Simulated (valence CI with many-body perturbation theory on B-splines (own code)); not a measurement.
The numbers below are computed, except where a source is named.
Ds LXXIX: what the settings do

Level of theory: relativistic CI+MBPT: four valence electrons over a frozen Dirac-Fock core [Ar] 3d10, radial functions for each j: 6 s, 6 p, 5 d, 3 f, 1 g, with the one-electron correlation potential Σ1 (screened to all orders), the two-electron term Σ2, the three-electron term Σ3, Breit, model QED; selected single and double excitations, second order for the rest, scaled by the run's own slope (own B-spline code, finite nucleus).

The last digits are not significant, and no measured levels were compared; by estimate large intervals hold to a few tenths of a per cent, small ones and those within an open d or f shell to about a per cent.

The reference run has the lowest level (4s^2 4p1/2^2) J=0 and an ionisation energy of 7237.22 eV. Its largest variational space holds 9998 state functions.

Levels are named by their leading jj configuration (3d3/2^4 stands for four electrons in 3d with j = 3/2), which in mixed levels can hold well under half, so a name can repeat and another be missing.

| Level | Reference (cm⁻¹) | Shift (cm⁻¹) |
| --- | --- | --- |
| (4s^2 4p1/2 4p3/2) J=1 | 6855420 | +58 |
| (4s^2 4p1/2 4p3/2) J=2 | 6910180 | +57 |
| (4s 4p1/2^2 4p3/2) J=2 | 8506140 | +99 |
| (4s 4p1/2^2 4p3/2) J=1 | 8698710 | +90 |
| (4s^2 4p1/2 4d3/2) J=2 | 9168650 | -75 |
| (4s^2 4p1/2 4d3/2) J=1 | 9447930 | -67 |
| (4s^2 4p1/2 4d5/2) J=2 | 10570200 | -62 |
| (4s^2 4p1/2 4d5/2) J=3 | 10590100 | -64 |
| (4s 4p1/2^2 4d3/2) J=1 | 10837600 | -33 |
| (4s 4p1/2^2 4d3/2) J=2 | 10898000 | -34 |
| (4s 4p1/2^2 4d5/2) J=3 | 12202600 | -25 |
| (4s 4p1/2^2 4d5/2) J=2 | 12317000 | -23 |

The ionisation energy moves by +0.018 eV.

**Question.** Which of these changes was made?
A. scale of Σ1 1 → 2
B. Davidson tolerance 2e-05 → 0.001
C. highest l in the core sums 6 → 5
D. core polarisation of operators on → off

**Answer.** C. highest l in the core sums 6 → 5.

Time and hardware: 5 timed runs behind this took 23 to 25 s of wall time each (median 24 s), on one thread of Arm Neoverse V2. The hosts were shared with other jobs, which can slow a run.
